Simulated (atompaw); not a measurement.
**Scattering properties, PAW (atompaw) potential for iron (Fe)**

| Quantity | Value |
| --- | --- |
| Element | iron (Fe) |
| Generator | atompaw 4.2.0.5 |
| Type | PAW |
| Functional | PBE |
| Relativity | scalar-relativistic |
| Frozen core | [Ne] 3s2 |
| Valence charge | 14 |
| Reference configuration | 3p6 3d6 4s2 4p0 |
| Partial waves | 4s (bound): rc 2.60 bohr; 4s channel at 2.4 Ry: rc 2.60 bohr; 3p (bound): rc 1.45 bohr; 4p (bound, empty): rc 2.60 bohr; 3d (bound): rc 1.30 bohr; 3d channel at 1.8 Ry: rc 1.30 bohr |
| Local potential | bessel scheme, radius 2.00 bohr |
| Core correction | smooth core density matched at 2.50 bohr |
| Augmentation charge | gaussian compensation charge, radius 2.40 bohr; PAW radius 2.60 bohr; waves and projectors: custom polynom2 7 10 vanderbiltortho |

The phase is arctan(r·u′/u) with u = r·R(r), unwrapped; energies in Ry, scanned from -6 to 5 Ry. A pole is an energy at which the radial function vanishes at the test radius. The pseudo phase is shifted by a multiple of π to meet the all-electron one at the reference energy, and phase errors are pseudo minus all-electron; the curves can meet again beyond the range given. Levels narrower than the energy grid can be missing from the lists of poles.

Problem. For each channel, where are the poles, and over which energies does the pseudopotential scatter like the atom?

Solution.

```
channel  radius (bohr)  reference energy (Ry)  poles, all-electron  poles, pseudo  unbroken range about the reference energy with phases within 0.05 rad  phase error 1 Ry above the reference energy (rad)
      s           2.60                  -0.39                 1.46           1.46                                                              below 4.1                                             -0.001
      p           2.60                  -0.10          -4.42, 2.44    -4.42, 2.42                                                        the whole range                                             -0.003
      d           2.60                  -0.55          -0.43, 4.15    -0.43, 4.23                                                        the whole range                                             +0.001
```

Phases in the p channel:

| E (Ry) | all-electron | pseudo |
| --- | --- | --- |
| -6.00 | 1.405 | 1.405 |
| -5.76 | 1.401 | 1.401 |
| -5.52 | 1.397 | 1.397 |
| -5.28 | 1.391 | 1.391 |
| -5.04 | 1.385 | 1.385 |
| -4.80 | 1.376 | 1.375 |
| -4.56 | 1.350 | 1.350 |
| -4.32 | -1.724 | -1.724 |
| -4.08 | -1.759 | -1.759 |
| -3.84 | -1.771 | -1.772 |
| -3.60 | -1.781 | -1.781 |
| -3.36 | -1.791 | -1.791 |
| -3.12 | -1.801 | -1.801 |
| -2.88 | -1.813 | -1.813 |
| -2.64 | -1.825 | -1.826 |
| -2.40 | -1.840 | -1.841 |
| -2.16 | -1.858 | -1.858 |
| -1.92 | -1.878 | -1.879 |
| -1.68 | -1.903 | -1.904 |
| -1.44 | -1.935 | -1.935 |
| -1.20 | -1.976 | -1.976 |
| -0.96 | -2.030 | -2.031 |
| -0.72 | -2.108 | -2.108 |
| -0.48 | -2.225 | -2.225 |
| -0.24 | -2.417 | -2.417 |
| 0.00 | -2.752 | -2.752 |
| 0.24 | -3.276 | -3.277 |
| 0.48 | -3.804 | -3.805 |
| 0.72 | -4.142 | -4.145 |
| 0.96 | -4.338 | -4.340 |
| 1.20 | -4.458 | -4.460 |
| 1.44 | -4.538 | -4.541 |
| 1.68 | -4.596 | -4.599 |
| 1.92 | -4.641 | -4.644 |
| 2.16 | -4.677 | -4.680 |
| 2.40 | -4.707 | -4.710 |
| 2.64 | -4.734 | -4.738 |
| 2.88 | -4.759 | -4.763 |
| 3.12 | -4.782 | -4.786 |
| 3.36 | -4.806 | -4.810 |
| 3.60 | -4.830 | -4.834 |
| 3.84 | -4.856 | -4.860 |
| 4.08 | -4.885 | -4.889 |
| 4.32 | -4.919 | -4.922 |
| 4.56 | -4.960 | -4.961 |
| 4.80 | -5.013 | -5.010 |

The atompaw run behind this took 13 s (wall time) on one thread (processor not recorded).
